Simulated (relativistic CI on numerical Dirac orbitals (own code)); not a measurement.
Rg CVIII: sensitivity of the levels to the model

Base calculation: Dirac-Coulomb-Breit CI, KLI orbitals optimised for each configuration, model QED (radiative potential, 1s self-energy scaled to tabulated hydrogen-like ionisation energies up to Z = 110 and extrapolated), unscaled Slater integrals.

Configuration list (outside the closed core 1s2): 2s2, 2s 2p, 2p2, 2p 3s, 2p 3p, 2s 3s, 2s 3p, 2s 3d, 2s 4s, 2s 4p, 2s 4d, 2s 4f, 3s2, 3s 3p, 3p2. Levels of other configurations are missing.

The lowest level and the first level of each name with at least 55 % of one term (blank where a level has no safe partner in the second run):

| Level | Base (eV) | Shift (eV) |
| --- | --- | --- |
| 2s2 1S_0 | 0.0 | 0.0 |
| 2s 2p 3P°_0 | 298.3 | -16.0 |
| 2s 2p 3P°_1 | 336.9 | -16.2 |
| 2p2 3P_0 | 863.1 | -30.3 |
| 2s 2p 3P°_2 | 11273.6 | -17.6 |
| 2s 2p 1P°_1 | 11440.8 | -17.3 |
| 2p2 3P_1 | 11732.3 | -17.1 |
| 2p2 1D_2 | 11741.0 | -16.9 |
| 2p2 3P_2 | 22767.1 | -17.4 |
| 2p2 1S_0 | 22890.6 | -18.7 |
| 2s 3s 3S_1 | 30844.1 | -17.0 |
| 2s 3s 1S_0 | 30925.5 | -12.1 |
| 2s 3p 3P°_1 | 30973.1 | -14.1 |
| 2s 3p 3P°_0 | 30984.4 | -17.9 |
| 2p 3s 3P°_0 | 31202.5 | -18.1 |
| 2p 3s 3P°_1 | 31205.4 | -21.3 |
| 2p 3p 3D_1 | 31253.5 | -17.7 |
| 2p 3p 3P_0 | 31391.9 | -24.7 |
| 2s 3p 3P°_2 | 34242.4 | -17.7 |
| 2s 3p 1P°_1 | 34257.6 | -17.9 |
| 2s 3d 3D_1 | 34291.1 | -17.7 |
| 2s 3d 3D_2 | 34291.4 | -17.0 |

At this charge energies of transitions that change n are usually good to better than 1 %, and those within a shell (Δn = 0) to a few per cent.

(1) One thing was changed in a second run, which moved the levels as shown. Which?
A. Breit term removed
B. configuration mixing switched off
C. non-relativistic limit
D. QED terms removed

Answers

(1) B. Configuration mixing switched off. Without mixing, levels that were pushed by configurations of the same parity and J return to their single-configuration places.

LS names give the leading component of a level, which can be under half, so a name can repeat, a term be missing and a line seem to break the LS rules.

Of two timed runs behind this, the shorter took 0.71 s of wall time and the longer 0.75 s, on one thread (processor not recorded).
